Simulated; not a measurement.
# Two structures, one formula

The two ends of one reaction step of C2H12N2Si2, closed shell (PBE0-D4/def2-TZVP).

A:

| atom | x (Å) | y (Å) | z (Å) |
| --- | --- | --- | --- |
| Si1 | -0.2595 | -0.4056 | -0.0815 |
| N2 | 0.7823 | -0.2758 | -1.4342 |
| C3 | 0.7526 | 0.8114 | -2.3899 |
| N4 | -0.0841 | 1.0013 | 0.8859 |
| C5 | -1.1294 | 1.6058 | 1.6795 |
| H6 | 0.8472 | 1.2548 | 1.1781 |
| H7 | -1.7270 | -0.4125 | -0.3831 |
| Si8 | 0.3103 | -2.4398 | 0.9563 |
| H9 | 1.2336 | -1.1093 | -1.7735 |
| H10 | 0.1422 | 0.5902 | -3.2744 |
| H11 | 0.3347 | 1.6988 | -1.9104 |
| H12 | 1.7606 | 1.0703 | -2.7285 |
| H13 | -1.1319 | 1.2749 | 2.7258 |
| H14 | -2.1015 | 1.3472 | 1.2538 |
| H15 | -1.0504 | 2.6978 | 1.6724 |
| H16 | -0.6442 | -2.7377 | 2.0613 |
| H17 | 1.6779 | -2.3747 | 1.5479 |
| H18 | 0.2868 | -3.5972 | 0.0144 |

B:

Si1  (-0.796, 0.018, 0.010)
N2  (0.742, 0.639, -1.101)
C3  (0.907, 0.104, -2.459)
N4  (-1.048, 1.209, 1.038)
C5  (-0.903, 1.472, 2.428)
H6  (0.547, 1.641, -1.103)
H7  (-1.686, -0.094, -1.190)
Si8  (-0.029, -2.145, 0.600)
H9  (1.589, 0.523, -0.551)
H10  (1.115, -0.963, -2.396)
H11  (-0.028, 0.241, -3.002)
H12  (1.717, 0.600, -2.995)
H13  (-0.460, 0.646, 3.011)
H14  (-1.869, 1.700, 2.901)
H15  (-0.267, 2.351, 2.610)
H16  (-1.159, -3.056, 0.933)
H17  (0.887, -2.091, 1.775)
H18  (0.742, -2.794, -0.509)
(Å)

Computed with an electronic-structure code (basis: def2-TZVPP); correlated methods freeze the cores. B3LYP uses VWN-RPA correlation.

(1) Which structure is lower at CCSD(T), and by how much? (To be estimated.)

No T1 diagnostic of these runs exceeds 0.015.

## Answers

(1) The calculation gives: A, by 1.911 eV (electronic energy, against the other). By their contacts, A is C₂H₁₂N₂Si₂ (CN[SiH]([SiH3])NC) and B is C₂H₁₂N₂Si₂ ([CH3][N][SiH]([SiH3])[NH2][CH3]).

All methods give the same order:

```json
{"method": "SPW92", "E(B) − E(A) (eV)": "1.776"}
{"method": "PBE-D4", "E(B) − E(A) (eV)": "1.728"}
{"method": "BLYP-D4", "E(B) − E(A) (eV)": "1.737"}
{"method": "r2SCAN-D4", "E(B) − E(A) (eV)": "1.851"}
{"method": "B97M-V", "E(B) − E(A) (eV)": "1.872"}
{"method": "PBE0-D4", "E(B) − E(A) (eV)": "1.903"}
{"method": "B3LYP-D4", "E(B) − E(A) (eV)": "1.885"}
{"method": "r2SCAN0-D4", "E(B) − E(A) (eV)": "1.970"}
{"method": "BHLYP-D4", "E(B) − E(A) (eV)": "2.065"}
{"method": "CAM-B3LYP-D4", "E(B) − E(A) (eV)": "1.990"}
{"method": "wB97X-V", "E(B) − E(A) (eV)": "1.996"}
{"method": "wB97M-V", "E(B) − E(A) (eV)": "1.946"}
{"method": "B2PLYP", "E(B) − E(A) (eV)": "1.894"}
{"method": "PBE-QIDH", "E(B) − E(A) (eV)": "1.976"}
{"method": "RPA on PBE", "E(B) − E(A) (eV)": "1.876"}
{"method": "HF", "E(B) − E(A) (eV)": "2.249"}
{"method": "MP2", "E(B) − E(A) (eV)": "1.892"}
{"method": "CCSD", "E(B) − E(A) (eV)": "1.992"}
{"method": "CCSD(T)", "E(B) − E(A) (eV)": "1.911"}
```

Labels in which every atom is bracketed show which atoms are joined, not bond orders.

For scale, one of the runs: CCSD(T)/def2-TZVPP, 376 basis functions, launched by `dft run in.yaml --threads 2 --pin off --events-out ev --progress --plain --max-ram 32768MiB --backend cuda --devices 0, --max-vram 18GiB`. Time: 38 s of wall clock on 2 CPU threads of an AMD EPYC 7R13 and a share of one NVIDIA H100; the host was shared. Peak host memory: 0.93 GiB.
